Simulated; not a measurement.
Reactions of `[CH3][Al]([CH3])[AlH][Cl]`.

Gas-phase electronic energies from the program, PBE0-D4/def2-TZVP geometries. CCSD(T)/CBS adds triple-zeta CCSD(T) − MP2 to the extrapolated MP2 energy (def2 sets, frozen cores). This one scheme is used for every species. Each species was taken in one conformer, which may not be the lowest.

(1) Order these by ΔE at CCSD(T)/CBS, lowest first. (Estimate.)
A. `[CH3][Al]([CH3])[AlH][Cl]` + `N=C=O` → `O=C=[N][AlH][Cl]` + `[CH3][AlH][CH3]`
B. `[CH3][Al]([CH3])[AlH][Cl]` + `O=C/C=C\O` → `[CH3][Al-]1([CH3])[O]C=CC=[O+]1` + `[AlH2][Cl]`
C. `[CH3][Al]([CH3])[AlH][Cl]` + NH₃ → `[CH3][Al]([CH3])[NH2]` + `[AlH2][Cl]`
D. `[CH3][Al]([CH3])[AlH][Cl]` + `N[SiH3]` → `[SiH3][NH][AlH][Cl]` + `[CH3][AlH][CH3]`
E. `[CH3][Al]([CH3])[AlH][Cl]` + HCl → `[CH3][Al]([CH3])[Cl]` + `[AlH2][Cl]`
F. `[CH3][Al]([CH3])[AlH][Cl]` + `O[SiH3]` → `O[SiH2][AlH][Cl]` + `[CH3][AlH][CH3]`

Largest T1 diagnostic: 0.018, for `O=C/C=C\O`.

Results:

(1) B (-60.9 kcal/mol), E (-41.3 kcal/mol), A (-33.5 kcal/mol), D (-24.5 kcal/mol), C (-22.2 kcal/mol), F (+3.0 kcal/mol).

Wall-clock times of runs on species here: PBE0-D4/def2-TZVP vibrational analysis (13 runs), 1.5 s to 3.2 min each. They ran on 2 to 4 threads of various AMD EPYC and Arm Neoverse processors (where recorded). Some shared hosts; development build.
